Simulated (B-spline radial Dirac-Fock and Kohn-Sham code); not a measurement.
**Ionisation of each subshell: Am⁸⁷⁺**

System: americium as Am⁸⁷⁺ in the configuration [He] 2s2 2p4; nuclear rms radius 5.9048 fm (A = 243).

The computed values come from a B-spline atomic structure program: Dirac-Fock energy differences between relaxed states, corrected for Breit and QED terms. The model has no electron correlation. Energies are counted from the vacuum level.

All terms are in eV, carry their sign (relaxation lowers the binding energy) and add up to the binding energy; ⟨r⟩ is the mean radius of the orbital in the initial state.

```csv
subshell,−ε (Koopmans),relaxation,Breit,self-energy,vacuum polarisation,binding energy,⟨r⟩ (bohr)
1s,136372.9,-21.93,-476.48,-392.95,102.69,135584.3,0.013
2s,33399.5,-2.36,-57.83,-69.31,17.46,33287.5,0.053
2p,29676.8,-2.72,-60.47,-8.26,0.70,29606.1,0.052
```

For the deepest level, K (1s), the Breit terms make up -0.351 % of the binding energy, QED -0.214 % and orbital relaxation -0.016 %.

Going to the tabulated ground configuration of the next ion removes an electron from L2,3 (2p), computed at 29606.1 eV. NIST lists 28040 ± 250 eV as the ionisation energy of this species (theoretical), -1566.05 eV from the computed value. Where a p, d or f shell is open in either ion the computed value averages over both j values and all terms, while the table refers to the lowest levels; that difference holds spin-orbit splitting (largest in heavy or highly charged ions), term energies where several electrons share open shells, and correlation, and it can reach 10 % or more.
